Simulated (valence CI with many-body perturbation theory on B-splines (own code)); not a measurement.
**Forbidden lines of Mt⁶⁰⁺**

Calculated by valence CI with perturbative core correlation (CI+MBPT): three valence electrons over a frozen Dirac-Fock core [Kr] 4d10, a basis of 7 s, 7 p, 7 d, 7 f, 4 g, 2 h functions for each j, with the one-electron correlation potential Σ1, the two-electron term Σ2, the three-electron term Σ3, Breit, model QED; selected CI, second order for the rest, scaled by the run's own slope (own B-spline code, finite nucleus).

No measured spectrum was set against this ion. As an estimate, large intervals hold to a few tenths of a per cent, small ones and those within an open d or f shell to about a per cent. The list stops below the first excitations out of the core. Only levels of the ground parity were solved; by the run's estimate the other parity begins above the list, which can be wrong where configurations are misplaced. The start configuration was taken from a lighter ion of the sequence.

Lines 51 to 100 of 120 in falling wavelength, among levels below 2567700 cm⁻¹, chosen from the decays that carry over 1 % of a level's rate. Wavelengths and rates use the calculated energies. Electric multipoles are in the length gauge, E1 and E2 with the static RPA response of the core. Weak lines are less certain than strong ones. Lines between different terms over intervals too small for the method are left out, as are lines whose strength nearly cancels. The highest levels of a list are the least certain. Branching is blank where the lifetime is uncertain.

Levels are named by their leading jj configuration (3d3/2^4 stands for four electrons in 3d with j = 3/2), which in mixed levels can hold well under half, so a name can repeat and another be missing. Letters in brackets count levels of one name in rising energy.

| λ vac (Å) | Upper | Lower | Type | A (s⁻¹) | Branch % |
| --- | --- | --- | --- | --- | --- |
| 329.5 | (4f5/2 4f7/2^2) J=13/2 [b] | (4f5/2^2 4f7/2) J=11/2 [b] | M1 | 1.26e+05 | 42.5 |
| 328.4 | (4f5/2 4f7/2^2) J=7/2 [a] | (4f5/2^2 4f7/2) J=7/2 [a] | M1 | 1.91e+05 | 23.1 |
| 327.6 | (4f5/2 4f7/2^2) J=15/2 | (4f5/2^2 4f7/2) J=13/2 | M1 | 2.65e+05 | 52.9 |
| 326.1 | (4f5/2 4f7/2^2) J=11/2 [a] | (4f5/2^2 4f7/2) J=13/2 | M1 | 3.53e+04 | 6.8 |
| 324.7 | (4f5/2 4f7/2^2) J=7/2 [a] | (4f5/2^2 4f7/2) J=5/2 [a] | M1 | 5.53e+05 | 66.9 |
| 318.9 | (4f7/2^3) J=11/2 | (4f5/2 4f7/2^2) J=9/2 [b] | M1 | 3.81e+05 | 33.5 |
| 316.3 | (4f5/2 4f7/2^2) J=3/2 [a] | (4f5/2^2 4f7/2) J=3/2 [a] | M1 | 6.79e+05 | 80.4 |
| 313.8 | (4f5/2 4f7/2^2) J=7/2 [b] | (4f5/2^2 4f7/2) J=9/2 [b] | M1 | 7.49e+03 | 1.2 |
| 313.2 | (4f5/2 4f7/2^2) J=3/2 [a] | (4f5/2^2 4f7/2) J=5/2 [a] | M1 | 9.84e+04 | 11.7 |
| 310.5 | (4f5/2 4f7/2^2) J=13/2 [a] | (4f5/2^2 4f7/2) J=11/2 [a] | M1 | 9.97e+05 | 90.9 |
| 310.1 | (4f7/2^3) J=9/2 | (4f5/2 4f7/2^2) J=7/2 [a] | M1 | 4.69e+05 | 41.4 |
| 309.4 | (4f5/2 4f7/2^2) J=3/2 [b] | (4f5/2^2 4f7/2) J=3/2 [b] | M1 | 2.14e+05 | 22.7 |
| 308.6 | (4f5/2 4f7/2^2) J=3/2 [b] | (4f5/2^2 4f7/2) J=1/2 | M1 | 4.44e+05 | 47.3 |
| 308.2 | (4f5/2 4f7/2^2) J=3/2 [b] | (4f5/2^2 4f7/2) J=5/2 [b] | M1 | 1.29e+05 | 13.8 |
| 307.8 | (4f5/2 4f7/2^2) J=9/2 [a] | (4f5/2^2 4f7/2) J=9/2 [a] | M1 | 6.02e+05 | 66.5 |
| 307.4 | (4f7/2^3) J=9/2 | (4f5/2 4f7/2^2) J=11/2 [a] | M1 | 1.32e+05 | 11.7 |
| 301.6 | (4f5/2^2 4f7/2) J=9/2 [a] | (4f5/2^3) J=9/2 | M1 | 4.11e+05 | 99.9 |
| 298.7 | (4f5/2 4f7/2^2) J=13/2 [b] | (4f5/2^2 4f7/2) J=15/2 | M1 | 4.10e+04 | 13.8 |
| 297.2 | (4f5/2 4f7/2^2) J=5/2 [b] | (4f5/2^2 4f7/2) J=3/2 [b] | M1 | 2.06e+05 | 18.4 |
| 297.1 | (4f5/2 4f7/2^2) J=11/2 [a] | (4f5/2^2 4f7/2) J=9/2 [a] | M1 | 3.32e+05 | 64.1 |
| 296.7 | (4f7/2^3) J=9/2 | (4f5/2 4f7/2^2) J=9/2 [a] | M1 | 4.60e+05 | 40.7 |
| 296.0 | (4f5/2 4f7/2^2) J=5/2 [b] | (4f5/2^2 4f7/2) J=5/2 [b] | M1 | 4.49e+05 | 40.0 |
| 294.6 | (4f5/2 4f7/2^2) J=7/2 [a] | (4f5/2^2 4f7/2) J=9/2 [a] | M1 | 1.57e+04 | 1.9 |
| 294.2 | (4f5/2 4f7/2^2) J=5/2 [a] | (4f5/2^2 4f7/2) J=7/2 [a] | M1 | 1.50e+05 | 28.4 |
| 294.0 | (4f5/2 4f7/2^2) J=5/2 [a] | (4f5/2^2 4f7/2) J=3/2 [a] | M1 | 1.77e+05 | 33.5 |
| 293.7 | (4f5/2 4f7/2^2) J=9/2 [b] | (4f5/2^2 4f7/2) J=7/2 [a] | M1 | 6.57e+04 | 8.2 |
| 292.6 | (4f7/2^3) J=15/2 | (4f5/2 4f7/2^2) J=13/2 [a] | M1 | 7.82e+05 | 71.3 |
| 291.3 | (4f5/2 4f7/2^2) J=5/2 [a] | (4f5/2^2 4f7/2) J=5/2 [a] | M1 | 6.33e+04 | 12.0 |
| 291.1 | (4f5/2 4f7/2^2) J=17/2 | (4f5/2^2 4f7/2) J=15/2 | M1 | 2.69e+05 | 99.3 |
| 289.0 | (4f5/2^2 4f7/2) J=5/2 [b] | (4f5/2^3) J=3/2 | M1 | 1.76e+05 | 39.1 |
| 288.6 | (4f5/2^2 4f7/2) J=1/2 | (4f5/2^3) J=3/2 | M1 | 3.15e+05 | 99.5 |
| 287.9 | (4f5/2^2 4f7/2) J=3/2 [b] | (4f5/2^3) J=3/2 | M1 | 4.78e+03 | 3.0 |
| 286.9 | (4f5/2 4f7/2^2) J=5/2 [c] | (4f5/2^2 4f7/2) J=7/2 [c] | M1 | 3.66e+05 | 62.2 |
| 286.8 | (4f5/2 4f7/2^2) J=9/2 [c] | (4f5/2^2 4f7/2) J=9/2 [b] | M1 | 1.20e+05 |  |
| 283.8 | (4f7/2^3) J=11/2 | (4f5/2 4f7/2^2) J=11/2 [a] | M1 | 1.84e+05 | 16.2 |
| 282.0 | (4f5/2 4f7/2^2) J=7/2 [b] | (4f5/2^2 4f7/2) J=5/2 [b] | M1 | 4.36e+05 | 71.0 |
| 279.2 | (4f5/2 4f7/2^2) J=5/2 [b] | (4f5/2^2 4f7/2) J=7/2 [b] | M1 | 1.87e+05 | 16.7 |
| 277.7 | (4f5/2 4f7/2^2) J=1/2 | (4f5/2^2 4f7/2) J=3/2 [a] | M1 | 3.50e+04 | 6.7 |
| 276.6 | (4f5/2^2 4f7/2) J=13/2 | (4f5/2^3) J=9/2 | E2 | 4.06e+01 | 1.1 |
| 274.7 | (4f7/2^3) J=11/2 | (4f5/2 4f7/2^2) J=9/2 [a] | M1 | 2.19e+05 | 19.2 |
| 274.6 | (4f5/2 4f7/2^2) J=9/2 [a] | (4f5/2^2 4f7/2) J=11/2 [a] | M1 | 9.25e+04 | 10.2 |
| 273.3 | (4f5/2 4f7/2^2) J=11/2 [b] | (4f5/2^2 4f7/2) J=13/2 | M1 | 4.30e+04 |  |
| 272.8 | (4f5/2^2 4f7/2) J=7/2 [a] | (4f5/2^3) J=9/2 | M1 | 1.00e+05 | 88.6 |
| 270.3 | (4f5/2 4f7/2^2) J=13/2 [b] | (4f5/2^2 4f7/2) J=13/2 | M1 | 1.24e+05 | 41.8 |
| 266.6 | (4f5/2 4f7/2^2) J=7/2 [b] | (4f5/2^2 4f7/2) J=7/2 [b] | M1 | 5.54e+04 | 9.0 |
| 266.1 | (4f5/2 4f7/2^2) J=11/2 [a] | (4f5/2^2 4f7/2) J=11/2 [a] | M1 | 1.17e+05 | 22.5 |
| 264.7 | (4f5/2 4f7/2^2) J=7/2 [c] | (4f5/2^2 4f7/2) J=9/2 [b] | M1 | 2.44e+05 | 64.8 |
| 262.3 | (4f5/2 4f7/2^2) J=9/2 [c] | (4f5/2^2 4f7/2) J=11/2 [b] | M1 | 1.55e+05 |  |
| 259.0 | (4f5/2 4f7/2^2) J=3/2 [b] | (4f5/2^2 4f7/2) J=5/2 [a] | M1 | 1.49e+05 | 15.8 |
| 252.6 | (4f5/2 4f7/2^2) J=11/2 [b] | (4f5/2^2 4f7/2) J=9/2 [a] | M1 | 1.83e+04 |  |

The calculation behind this took 55 s of wall time on one thread of Intel Xeon at 2.3 GHz. The host was shared with other jobs.
